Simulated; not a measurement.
Total energies of GaCl2(CCH) (C2HCl2Ga) from the program at PBE0-D4/def2-TZVP, gas phase (1 Eh = 27.2114 eV = 2625.5 kJ/mol). The reference geometry is relaxed at r2SCAN-D4/def2-SVP.

```
atom    x (Å)    y (Å)    z (Å)
 Ga1   0.9105  -0.6758  -0.2117
 Cl2   0.6901  -2.7552  -0.6099
 Cl3   2.8980   0.0857  -0.2290
  C4  -0.5725   0.4286   0.1361
  C5  -1.5381   1.1429   0.3587
  H6  -2.3881   1.7738   0.5558
```

```
                 state   geometry  energy (Eh)
      charge 0 singlet  reference  -2921.52836
      charge 1 doublet  reference  -2921.13058
free Ga atom (doublet)          –  -1924.55212
free Cl atom (doublet)          –   -459.99739
 free C atom (triplet)          –    -37.80537
 free H atom (doublet)          –     -0.50104
```

Question: Work out the vertical ionisation energy to the doublet.

Answer: E(charge 1 doublet) − E(charge 0 singlet) = -2921.13058 − (-2921.52836) = 0.39778 Eh = 10.82 eV. For comparison, −ε of the highest occupied level is 8.81 eV at this level, 2.01 eV less.

Question: What is the binding energy per atom against free atoms?

Answer: Atoms: 1 × (-1924.55212) + 2 × (-459.99739) + 2 × (-37.80537) + 1 × (-0.50104) = -2920.65868 Eh. Binding: -2920.65868 − (-2921.52836) = 0.86968 Eh = 23.67 eV, or 3.94 eV for each of 6 atoms (no zero-point energy, no counterpoise term).

Of two timed runs behind this (PBE0-D4/def2-TZVP single point; inputs of 6 atoms), the shorter needed 2.1 s of wall time and the longer 10 s, on 4 threads of Arm Neoverse V2. Launch command: `dft run in.yaml --threads 4 --pin off --events-out ev --progress --plain --max-ram 3916MiB`. The hosts were shared, and the program was a development build.
